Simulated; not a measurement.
Ionisation ladder of lead, from Pb44+ to Pb65+. Each ion is in the ground configuration listed by NIST, and IE = E(next ion) - E(this ion). Method: scalar-relativistic Kohn-Sham, r2SCAN, spin-polarised, spherical densities, finite nucleus; open shells are filled with parallel spins first (spin-orbit coupling, left out, can overturn this in heavy ions); meta-GGA in the generalised Kohn-Sham scheme; Fermi nuclear charge, rms radius 5.5012 fm; computed with a radial shooting solver on a logarithmic mesh with Libxc functionals.

species      configuration  E (hartree)  IE, Delta-SCF (eV)  -e(HOMO) (eV)     HOMO  IE, NIST (eV)       kind  error (eV)
Pb44+             [Kr] 4d2  -19590.1491              2214.5         2185.0    4d up           2230     theory       -15.5
Pb45+             [Kr] 4d1  -19508.7690              2275.9         2246.4    4d up           2292     theory       -16.1
Pb46+                 [Kr]  -19425.1306              2594.0         2565.3       4p           2543     theory       +51.0
Pb47+    [Ar] 3d10 4s2 4p5  -19329.8033              2654.1         2625.9  4p down           2605     theory       +49.1
Pb48+    [Ar] 3d10 4s2 4p4  -19232.2662              2712.5         2685.3  4p down           2671     theory       +41.5
Pb49+    [Ar] 3d10 4s2 4p3  -19132.5835              2795.9         2766.4    4p up           2735     theory       +60.9
Pb50+    [Ar] 3d10 4s2 4p2  -19029.8363              2857.4         2828.5    4p up           2965     theory      -107.6
Pb51+    [Ar] 3d10 4s2 4p1  -18924.8294              2917.1         2889.2    4p up           3036     theory      -118.9
Pb52+        [Ar] 3d10 4s2  -18817.6292              3220.5         3195.6       4s           3211     theory        +9.5
Pb53+        [Ar] 3d10 4s1  -18699.2792              3291.8         3266.8    4s up           3282  semi-emp.        +9.7
Pb54+            [Ar] 3d10  -18578.3080              5467.6         5399.5       3d           5414     theory       +53.6
Pb55+             [Ar] 3d9  -18377.3767              5610.7         5542.2  3d down           5555     theory       +55.7
Pb56+             [Ar] 3d8  -18171.1870              5754.5         5685.7  3d down           5703     theory       +51.5
Pb57+             [Ar] 3d7  -17959.7139              5898.8         5829.8  3d down           5862     theory       +36.8
Pb58+             [Ar] 3d6  -17742.9388              6043.3         5974.3  3d down           6015     theory       +28.3
Pb59+             [Ar] 3d5  -17520.8529              6245.4         6173.4    3d up           6162     theory       +83.4
Pb60+             [Ar] 3d4  -17291.3387              6396.4         6324.0    3d up           6442     theory       -45.6
Pb61+             [Ar] 3d3  -17056.2738              6548.1         6475.4    3d up           6597     theory       -48.9
Pb62+             [Ar] 3d2  -16815.6349              6700.2         6627.4    3d up           6767     theory       -66.8
Pb63+             [Ar] 3d1  -16569.4056              6852.6         6779.7    3d up           6924     theory       -71.4
Pb64+                 [Ar]  -16317.5788              7537.0         7474.7       3p           7362     theory      +175.0
Pb65+         [Ne] 3s2 3p5  -16040.5989              7669.9         7608.1  3p down           7500     theory      +169.9

Reference values: NIST Atomic Spectra Database (exp. = measured, semi-emp. = semi-empirical, theory = theoretical value adopted there). The ionisation energy per charge of the ion left behind rises most, in proportion, at Pb54+ ([Ar] 3d10), from 60.959 to 99.411 eV. Open shells are spherical and high-spin; term and fine-structure splittings are not resolved. Spin-orbit splitting is averaged out at the scalar-relativistic level.

Run times: 23 timed runs behind this needed 0.09 to 0.14 s of wall time each (median 0.12 s), on one thread (processor not recorded).
